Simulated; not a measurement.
Ti on a disiloxane: PBE-D4/def2-SVP single points on relaxed structures, gas phase. Binding counts from free atoms in the multiplicity of their measured ground term, without zero-point energy. Names give formal oxidation states. The structures are stationary points that may keep the symmetry of their start.

| species | atoms | state | geometry | HOMO (eV) | LUMO (eV) | gap (eV) | binding per atom (eV) | point group (within 0.1 Å) |
| --- | --- | --- | --- | --- | --- | --- | --- | --- |
| (Me)2Ti(OSiH2)2O (C2H10O3Si2Ti) | 18 | singlet | PBE-D4/def2-SVP | -6.20 | -2.71 | 3.50 | 4.22 | – |
| (OMe)2Ti(OSiH2)2O (C2H10O5Si2Ti) | 20 | singlet | PBE-D4/def2-SVP | -6.55 | -2.29 | 4.25 | 4.43 | – |
| (NMe2)2Ti(OSiH2)2O (C4H16N2O3Si2Ti) | 28 | singlet | PBE-D4/def2-SVP | -5.00 | -2.03 | 2.97 | 4.26 | Cs |

The gap (eV) runs from 2.97 ((NMe2)2Ti(OSiH2)2O) to 4.25 ((OMe)2Ti(OSiH2)2O).

Time and hardware: 9 of the runs behind this (inputs of 18 to 28 atoms) took 1.9 to 57 s of wall time each (median 4.7 s), on 2 threads of AMD EPYC 7R13, plus one NVIDIA H100 GPU for 8 of the runs. The hosts and some GPUs were shared with other jobs. The program was a development build.
